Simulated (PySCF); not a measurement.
## Gas-phase XPS of SiH(OEt)3, computed

Compound: SiH(OEt)3, C6H16O3Si.
Cartesian coordinates in Å at the PBE0-D3(BJ)/def2-SVP level; atoms count from 1:
```
atom  x, y, z in Å
Si1    0.0179    0.0240    0.7018
H2     0.1178    0.0315    2.1890
O3     1.5127    0.1839    0.0292
C4     2.3581    1.3035    0.1599
C5     3.6673    1.0272   -0.5395
H6     1.8689    2.1935   -0.2759
H7     2.5386    1.5273    1.2295
H8     4.3415    1.8935   -0.4623
H9     4.1670    0.1546   -0.0927
H10    3.4933    0.8126   -1.6043
O11   -0.9277    1.2656    0.1794
C12   -2.3239    1.3711    0.3432
C13   -2.8223    2.5974   -0.3837
H14   -2.8169    0.4634   -0.0493
H15   -2.5785    1.4381    1.4187
H16   -3.9116    2.7028   -0.2689
H17   -2.3400    3.5032    0.0132
H18   -2.5876    2.5282   -1.4562
O19   -0.6406   -1.3849    0.1640
C20   -0.0308   -2.6550    0.2072
C21   -0.9148   -3.6597   -0.4928
H22    0.9609   -2.6112   -0.2778
H23    0.1366   -2.9631    1.2573
H24   -0.4540   -4.6589   -0.4809
H25   -1.8961   -3.7213    0.0010
H26   -1.0772   -3.3613   -1.5391
```

Computed, not measured: delta-SCF UKS SCAN, pcX-2 on the ionised atom, pcseg-1 elsewhere, spin-free X2C in PySCF 2.14.0. Each binding energy is the total energy of the core-ionised species, with the hole localised on one atom, minus that of the ground state; both are solved self-consistently, so orbital relaxation is included.

Task: Give the core binding energies atom by atom.

Result: 
```
   atom(s)                    environment     level  binding energy (eV)  2p1/2 (eV)  above the level's lowest (eV)  count
       Si1    silicon bonded to 3 O and H     Si 1s              1847.77           –                           0.00      1
O3/O11/O19      oxygen bonded to C and Si      O 1s               537.73           –                           0.00      3
C4/C12/C20  carbon bonded to C, O and 2 H      C 1s               292.16           –                          +1.54      3
C5/C13/C21     carbon bonded to C and 3 H      C 1s               290.62           –                           0.00      3
       Si1    silicon bonded to 3 O and H  Si 2p3/2               107.56      108.19                           0.00      1
```

Lowest listed C 1s: C5/C13/C21, bonded to C and 3 H. Highest, 1.54 eV above it: C4/C12/C20, bonded to O, C and 2 H.

Task: Which photon energy gives electrons from C 1s of C4/C12/C20 a kinetic energy of 100 eV, and what is their de Broglie wavelength?

Result: hν = 292.16 + 100 = 392.16 eV, recoil neglected; λ = 12.264 Å/√(E/eV) = 1.23 Å.

One atom of each set of topologically equivalent atoms was ionised and stands for the set; in this conformer not all members are related by symmetry, and their own values weren't computed. The 2p values aren't plain energy differences: one relaxed spin-free 2p hole is combined with a matrix within the shell (ground-state 2p orbital-energy differences and spin–orbit coupling). 2p3/2, the mean of its two sublevels, lies a third of the splitting below the shell's mean and 2p1/2 two thirds above it; the statistical areas are 2:1. 2p1/2 minus 2p3/2 (ligand field included): Si 0.63 eV. Geometry: PBE0-D3(BJ)/def2-SVP, one conformer, isolated molecule.

Cost: the PySCF run behind this (26 atoms in its input) took 35 s (wall time) on 2 threads of AMD EPYC 9R45, with a peak memory of 1.3 GiB. The host was shared with other jobs, which can slow a run.
